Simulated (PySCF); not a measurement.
## A survey of 29Si NMR shifts

[PySCF 2.14: geometry: GFN2-xTB; shieldings: GIAO PBE0/pcSseg-1; no solvent; non-relativistic Hamiltonian; averaged over atoms made equivalent by symmetry, fast rotation or ring inversion; one computed conformer]

Shieldings were converted by a linear fit to measured shifts: 29Si (scatter 8.9 ppm rms, 25.8 ppm with the 6 outliers that the fit left out vs TMS, solution or neat liquid). A few per cent of atoms miss by over 2 rms, more outside the fitted compound classes.

Question: Give the 29Si shifts of `CO[SiH2]c1ccc([SiH2]N)o1`, `O[SiH]1NC[SiH2]N[SiH2]CN1`, `O=C[C@@H]1O[Si@@H](F)O[SiH2]1`, `CN1[SiH2]N[SiH2]CN[Si@@H]1O`, `O=C(O)C#CCN([SiH3])C[SiH3]`, `F[SiH2]N[SiH2]CC[SiH3]`, `C[Si@H]1O[Si](Cl)(Cl)[SiH2][SiH2]1`, `C[SiH2]N([SiH3])CC#CC(=O)O`, `CO/C=C\[Si@H](C#N)CO[SiH3]`.

Answer: 
```
                                                             compound                                                    environment  δ (ppm)
  [CH3:1][O:2][SiH2:3][c:4]1[cH:5][cH:6][c:7]([SiH2:8][NH2:9])[o:10]1                               Si3: silicon bonded to C, O, 2 H    -36.7
  [CH3:1][O:2][SiH2:3][c:4]1[cH:5][cH:6][c:7]([SiH2:8][NH2:9])[o:10]1                               Si8: silicon bonded to C, N, 2 H    -47.3
      [OH:1][SiH:2]1[NH:3][CH2:4][SiH2:5][NH:6][SiH2:7][CH2:8][NH:9]1  Si5/7: silicon bonded to C, N, 2 H, in a 8-membered ring (×2)    -35.2
      [OH:1][SiH:2]1[NH:3][CH2:4][SiH2:5][NH:6][SiH2:7][CH2:8][NH:9]1         Si2: silicon bonded to 2 N, O, H, in a 8-membered ring    -36.8
             [O:1]=[CH:2][C@@H:3]1[O:4][Si@@H:5]([F:6])[O:7][SiH2:8]1         Si8: silicon bonded to C, O, 2 H, in a 5-membered ring    -33.6
             [O:1]=[CH:2][C@@H:3]1[O:4][Si@@H:5]([F:6])[O:7][SiH2:8]1         Si5: silicon bonded to F, 2 O, H, in a 5-membered ring    -44.9
     [CH3:1][N:2]1[SiH2:3][NH:4][SiH2:5][CH2:6][NH:7][Si@@H:8]1[OH:9]          Si3: silicon bonded to 2 N, 2 H, in a 7-membered ring    -31.8
     [CH3:1][N:2]1[SiH2:3][NH:4][SiH2:5][CH2:6][NH:7][Si@@H:8]1[OH:9]         Si8: silicon bonded to 2 N, O, H, in a 7-membered ring    -32.5
     [CH3:1][N:2]1[SiH2:3][NH:4][SiH2:5][CH2:6][NH:7][Si@@H:8]1[OH:9]         Si5: silicon bonded to C, N, 2 H, in a 7-membered ring    -34.2
 [O:1]=[C:2]([OH:3])[C:4]#[C:5][CH2:6][N:7]([SiH3:8])[CH2:9][SiH3:10]                                  Si8: silicon bonded to N, 3 H    -42.1
 [O:1]=[C:2]([OH:3])[C:4]#[C:5][CH2:6][N:7]([SiH3:8])[CH2:9][SiH3:10]                                 Si10: silicon bonded to C, 3 H    -67.7
                    [F:1][SiH2:2][NH:3][SiH2:4][CH2:5][CH2:6][SiH3:7]                               Si2: silicon bonded to F, N, 2 H    -18.0
                    [F:1][SiH2:2][NH:3][SiH2:4][CH2:5][CH2:6][SiH3:7]                               Si4: silicon bonded to C, N, 2 H    -33.0
                    [F:1][SiH2:2][NH:3][SiH2:4][CH2:5][CH2:6][SiH3:7]                                  Si7: silicon bonded to C, 3 H    -61.2
         [CH3:1][Si@H:2]1[O:3][Si:4]([Cl:5])([Cl:6])[SiH2:7][SiH2:8]1       Si4: silicon bonded to 2 Cl, O, Si, in a 5-membered ring      6.1
         [CH3:1][Si@H:2]1[O:3][Si:4]([Cl:5])([Cl:6])[SiH2:7][SiH2:8]1       Si2: silicon bonded to C, O, Si, H, in a 5-membered ring     -9.0
         [CH3:1][Si@H:2]1[O:3][Si:4]([Cl:5])([Cl:6])[SiH2:7][SiH2:8]1         Si8: silicon bonded to 2 Si, 2 H, in a 5-membered ring   -101.1
         [CH3:1][Si@H:2]1[O:3][Si:4]([Cl:5])([Cl:6])[SiH2:7][SiH2:8]1         Si7: silicon bonded to 2 Si, 2 H, in a 5-membered ring   -103.0
 [CH3:1][SiH2:2][N:3]([SiH3:4])[CH2:5][C:6]#[C:7][C:8](=[O:9])[OH:10]                               Si2: silicon bonded to C, N, 2 H    -17.4
 [CH3:1][SiH2:2][N:3]([SiH3:4])[CH2:5][C:6]#[C:7][C:8](=[O:9])[OH:10]                                  Si4: silicon bonded to N, 3 H    -45.3
[CH3:1][O:2]/[CH:3]=[CH:4]\[Si@H:5]([C:6]#[N:7])[CH2:8][O:9][SiH3:10]                                 Si10: silicon bonded to O, 3 H    -33.6
[CH3:1][O:2]/[CH:3]=[CH:4]\[Si@H:5]([C:6]#[N:7])[CH2:8][O:9][SiH3:10]                                  Si5: silicon bonded to 3 C, H    -59.5
```

Cost: 9 timed runs behind this (PBE0/pcSseg-1 NMR shielding; inputs of 13 to 22 atoms) took 26 s to 2.2 min of wall time each (median 78 s), on one thread of various Arm Neoverse processors. The hosts were shared with other jobs, which can slow a run.
